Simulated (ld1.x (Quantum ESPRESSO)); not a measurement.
# Bk (Z = 97) TM: all-electron and pseudo phase curves

```
Element                 : Bk
Generator               : ld1.x (Quantum ESPRESSO) 7.5
Type                    : norm-conserving Troullier–Martins (Kleinman–Bylander form)
Functional              : PBE
Relativity              : scalar-relativistic
Frozen core             : [Xe] 4f14 5d10
Valence charge          : 19
Reference configuration : 5f8 6s2 6p6 6d0 7s0 7p0 (charge +3)
Partial waves           : 6s (bound): rc 2.10 bohr; 6d (bound, empty): rc 3.70 bohr; 5f (bound): rc 1.45 bohr; 6p (bound): rc 1.95 bohr
Local potential         : the p channel
Core correction         : none
```

The phase is arctan(r·u′/u) with u = r·R(r), unwrapped; energies in Ry, scanned from -8 to 5 Ry. A pole is an energy at which the radial function vanishes at the test radius. The pseudo phase is shifted by a multiple of π to meet the all-electron one at the reference energy, and phase errors are pseudo minus all-electron; the curves can meet again beyond the range given. Levels narrower than the energy grid can be missing from the lists of poles. n/a: not evaluated, since a narrow level or a reset projector energy made the automatic matching unsafe.

```
channel  radius (bohr)  reference energy (Ry)  poles, all-electron       poles, pseudo  unbroken range about the reference energy with phases within 0.05 rad  phase error 1 Ry above the reference energy (rad)
      s           3.98                  -6.06          -1.28, 2.59         -1.50, 1.68                                                             below -2.3                                             -0.000
      p           3.98                  -3.72   -3.69, -0.25, 4.01  -3.69, -0.32, 3.55                                                             below -1.5                                             -0.000
      d           3.98                  -1.71          -1.56, 1.37         -1.56, 1.32                                                              below 2.7                                             -0.002
      f           3.98                  -2.34           0.39, 3.81          0.42, 4.05                                                                    n/a                                                n/a
```

Phases in the d channel:

```tsv
E (Ry)	all-electron	pseudo
-8.00	1.473	1.473
-7.76	1.472	1.472
-7.52	1.470	1.470
-7.28	1.468	1.468
-7.04	1.465	1.465
-6.80	1.463	1.463
-6.56	1.461	1.461
-6.32	1.458	1.458
-6.08	1.455	1.455
-5.84	1.452	1.452
-5.60	1.449	1.449
-5.36	1.445	1.445
-5.12	1.441	1.441
-4.88	1.436	1.436
-4.64	1.431	1.431
-4.40	1.426	1.426
-4.16	1.419	1.419
-3.92	1.412	1.412
-3.68	1.403	1.403
-3.44	1.393	1.393
-3.20	1.381	1.381
-2.96	1.364	1.364
-2.72	1.342	1.342
-2.48	1.309	1.309
-2.24	1.249	1.249
-2.00	1.072	1.072
-1.76	-0.878	-0.878
-1.52	-1.612	-1.612
-1.28	-1.741	-1.741
-1.04	-1.831	-1.832
-0.80	-1.945	-1.946
-0.56	-2.158	-2.162
-0.32	-2.730	-2.749
-0.08	-3.803	-3.826
0.16	-4.299	-4.310
0.40	-4.484	-4.491
0.64	-4.578	-4.584
0.88	-4.636	-4.641
1.12	-4.678	-4.683
1.36	-4.711	-4.717
1.60	-4.740	-4.747
1.84	-4.768	-4.777
2.08	-4.797	-4.810
2.32	-4.831	-4.850
2.56	-4.875	-4.908
2.80	-4.941	-5.006
3.04	-5.061	-5.234
3.28	-5.357	-6.060
3.52	-6.355	-7.212
3.76	-7.274	-7.537
4.00	-7.542	-7.658
4.24	-7.653	-7.721
4.48	-7.713	-7.761
4.72	-7.752	-7.790
4.96	-7.780	-7.812
```

Time and hardware: the calculation behind this took 2.1 s of wall time on one thread (processor not recorded).
